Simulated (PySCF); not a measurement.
C2H8N2, charge +2, singlet, geometry from GFN2-xTB of the parent state (a state made from the parent by changing its charge); MP2/STO-3G (PySCF).

PySCF was given this input:
```python
from pyscf import gto, scf, mp

mol = gto.M(
    atom='''
N     1.803892    0.386268   -0.224428
C     0.556944    0.177002    0.492213
C    -0.554922   -0.184469   -0.491756
N    -1.759348   -0.550724    0.234509
H     2.552318    0.599947    0.425329
H     1.714755    1.170961   -0.862384
H     0.238868    1.053641    1.084956
H     0.696963   -0.659102    1.180802
H    -0.234142   -1.049638   -1.076059
H    -0.702784    0.659142   -1.189946
H    -2.493257   -0.818000   -0.411963
H    -2.096663    0.239043    0.775954
''',
    basis='sto-3g',
    charge=2,
    spin=0,
    verbose=4,
)

mf = scf.RHF(mol)
mf.kernel()

pt = mp.MP2(mf)
pt.kernel()
print('E(MP2) = %.10f' % pt.e_tot)
```

Q: What does PySCF print? Leave out banner, timings and long lists.

A: 
```
PySCF version 2.14.0

[INPUT] verbose = 4
[INPUT] num. atoms = 12
[INPUT] num. electrons = 32
[INPUT] charge = 2
[INPUT] spin (= nelec alpha-beta = 2S) = 0
[INPUT] symmetry False subgroup None
[INPUT] Mole.unit = angstrom
[INPUT] Symbol           X                Y                Z      unit          X                Y                Z       unit  Magmom
[INPUT]  1 N      1.803892000000   0.386268000000  -0.224428000000 AA    3.408861838294   0.729940730683  -0.424107454684 Bohr   0.0
[INPUT]  2 C      0.556944000000   0.177002000000   0.492213000000 AA    1.052471626720   0.334485303500   0.930147764951 Bohr   0.0
[INPUT]  3 C     -0.554922000000  -0.184469000000  -0.491756000000 AA   -1.048650600496  -0.348595888472  -0.929284160112 Bohr   0.0
[INPUT]  4 N     -1.759348000000  -0.550724000000   0.234509000000 AA   -3.324685877801  -1.040717530225   0.443157783746 Bohr   0.0
[INPUT]  5 H      2.552318000000   0.599947000000   0.425329000000 AA    4.823182002798   1.133735519254   0.803755322835 Bohr   0.0
[INPUT]  6 H      1.714755000000   1.170961000000  -0.862384000000 AA    3.240417320729   2.212795592547  -1.629669574207 Bohr   0.0
[INPUT]  7 H      0.238868000000   1.053641000000   1.084956000000 AA    0.451395099923   1.991092923613   2.050269697204 Bohr   0.0
[INPUT]  8 H      0.696963000000  -0.659102000000   1.180802000000 AA    1.317069188955  -1.245522268153   2.231392387339 Bohr   0.0
[INPUT]  9 H     -0.234142000000  -1.049638000000  -1.076059000000 AA   -0.442464254258  -1.983528349936  -2.033456803873 Bohr   0.0
[INPUT] 10 H     -0.702784000000   0.659142000000  -1.189946000000 AA   -1.328069284726   1.245597857198  -2.248672043022 Bohr   0.0
[INPUT] 11 H     -2.493257000000  -0.818000000000  -0.411963000000 AA   -4.711572888155  -1.545795969894  -0.778497243454 Bohr   0.0
[INPUT] 12 H     -2.096663000000   0.239043000000   0.775954000000 AA   -3.962118845509   0.451725801994   1.466340545261 Bohr   0.0

nuclear repulsion = 132.411924682147
number of shells = 20
number of NR pGTOs = 84
number of NR cGTOs = 28
basis = sto-3g
ecp = {}

******** <class 'pyscf.scf.hf.RHF'> ********
method = RHF
initial guess = minao
damping factor = 0
level_shift factor = 0
DIIS = <class 'pyscf.scf.diis.CDIIS'>
diis_start_cycle = 1
diis_space = 8
diis_damp = 0
SCF conv_tol = 1e-09
SCF conv_tol_grad = None
SCF max_cycles = 50
direct_scf = True
direct_scf_tol = 1e-13
Set gradient conv threshold to 3.16228e-05
Initial guess from minao.
init E= -187.501804946861
  HOMO = -0.227919711774249  LUMO = -0.216154021356628  gap/eV = 0.32016
cycle= 1 E= -185.958006773011  delta_E= 1.54  |g|= 0.381  |ddm|= 4.01
  HOMO = -0.820937996919135  LUMO = -0.645396641760901  gap/eV = 4.77672
cycle= 2 E= -186.012970757397  delta_E= -0.055  |g|= 0.0725  |ddm|= 0.626
  HOMO = -0.769012315739663  LUMO = -0.590293189375082  gap/eV = 4.86320
cycle= 3 E= -186.014867810749  delta_E= -0.0019  |g|= 0.0175  |ddm|= 0.114
  HOMO = -0.76666194183287  LUMO = -0.588182281739827  gap/eV = 4.85668
cycle= 4 E= -186.015047431745  delta_E= -0.00018  |g|= 0.00759  |ddm|= 0.0385
  HOMO = -0.76784971981673  LUMO = -0.589520602756917  gap/eV = 4.85258
cycle= 5 E= -186.01507231398  delta_E= -2.49e-05  |g|= 0.00225  |ddm|= 0.0107
  HOMO = -0.767432744481821  LUMO = -0.589339042011483  gap/eV = 4.84618
cycle= 6 E= -186.015081323258  delta_E= -9.01e-06  |g|= 0.00126  |ddm|= 0.00818
  HOMO = -0.767257952441821  LUMO = -0.589348631005035  gap/eV = 4.84116
cycle= 7 E= -186.015084253982  delta_E= -2.93e-06  |g|= 0.00138  |ddm|= 0.00686
  HOMO = -0.767213426587984  LUMO = -0.589355036933676  gap/eV = 4.83977
cycle= 8 E= -186.01508520856  delta_E= -9.55e-07  |g|= 0.000362  |ddm|= 0.00275
  HOMO = -0.767173568836528  LUMO = -0.589369028807162  gap/eV = 4.83831
cycle= 9 E= -186.015085500841  delta_E= -2.92e-07  |g|= 9.71e-05  |ddm|= 0.0023
  HOMO = -0.767166042632559  LUMO = -0.589369207731495  gap/eV = 4.83810
cycle= 10 E= -186.015085525826  delta_E= -2.5e-08  |g|= 2.14e-05  |ddm|= 0.000693
  HOMO = -0.767163685744209  LUMO = -0.589367678519129  gap/eV = 4.83808
cycle= 11 E= -186.015085526902  delta_E= -1.08e-09  |g|= 8.94e-06  |ddm|= 0.000114
  HOMO = -0.767163294049954  LUMO = -0.589368311941656  gap/eV = 4.83805
cycle= 12 E= -186.0150855271  delta_E= -1.98e-10  |g|= 4.21e-06  |ddm|= 4.76e-05
  HOMO = -0.767163222501582  LUMO = -0.589368543141193  gap/eV = 4.83804
Extra cycle  E= -186.015085527128  delta_E= -2.8e-11  |g|= 2.84e-06  |ddm|= 1.17e-05
converged SCF energy = -186.015085527128

******** <class 'pyscf.mp.mp2.RMP2'> ********
nocc = 16, nmo = 28
E(RMP2) = -186.44733387967  E_corr = -0.432248352541497
E(SCS-RMP2) = -186.482445831771  E_corr = -0.467360304642873
E_corr(same-spin) = -0.0592358289310654
E_corr(oppo-spin) = -0.373012523610432
E(MP2) = -186.4473338797
```
